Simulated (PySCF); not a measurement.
A species of formula C6H10S has this rotational fingerprint, computed with PBE0/def2-SVPD in PySCF (dipole) on a GFN2-xTB geometry, gas phase:

```
Rotational constants : A = 7459, B = 919.4, C = 879.4 MHz
Dipole components    : |μa| = 0.51 D, |μb| = 0.96 D, |μc| = 0.00 D
Inertial defect      : -42.77 u·Å²
κ                    : -0.99
```

Task: Which structure is it? (One computed conformer of each.)
A. `[SH:1][C@H:2]1[C@@H:3]2[CH2:4][CH2:5][C@H:6]1[CH2:7]2` with H–S1–C2–C3 -165°
B. `[CH3:1][C:2](=[S:3])[CH:4]=[C:5]([CH3:6])[CH3:7]` with C1–C2–C4–C5 -179°
C. `[CH2:1]=[CH:2][CH2:3][CH:4]1[CH2:5][S:6][CH2:7]1` with C1–C2–C3–C4 -118°, C2–C3–C4–C5 178°, C3–C4–C5–S6 -133°, C4–C5–S6–C7 10°, C5–S6–C7–C4 -10°, C3–C4–C7–S6 133°
D. `[CH3:1][S:2]/[CH:3]=[CH:4]\[CH:5]1[CH2:6][CH2:7]1` with C1–S2–C3–C4 180°, C3–C4–C5–C6 -145°

Result: D. It is CS/C=C\C1CC1, a near-prolate asymmetric top, point group Cs. The candidates at the same level (rigid rotor, commonest isotopes):

```csv
SMILES,A (MHz),B (MHz),C (MHz),μa (D),μb (D),μc (D),Δ (u·Å²),point group,rotor
CS/C=C\C1CC1,7459,919.4,879.4,0.51,0.96,0.00,-42.77,Cs,near-prolate asymmetric top
S[C@H]1[C@@H]2CC[C@H]1C2,4946,1597,1563,1.57,0.71,0.38,-95.18,–,–
CC(=S)C=C(C)C,3565,1461,1057,2.84,2.04,0.01,-9.29,near Cs,asymmetric top
C=CCC1CSC1,5812,1118,1005,1.84,0.93,0.33,-36.25,C1,near-prolate asymmetric top
```

`C=CCC1CSC1` has A 22 % too low; `S[C@H]1[C@@H]2CC[C@H]1C2` has C 78 % too high; `CC(=S)C=C(C)C` has B 59 % too high. In the right answer the mirror of this Cs structure is the ab plane, so μc vanishes by symmetry. No structure here is proved a minimum.

Run times: 4 timed runs behind this (TDDFT PBE0/def2-SVPD; inputs of 17 atoms) took 24 s to 1.8 min of wall time each, on one thread of Intel Xeon 6975P-C or Intel Xeon Platinum 8259CL (where recorded). Some hosts were shared, so the times are rough.
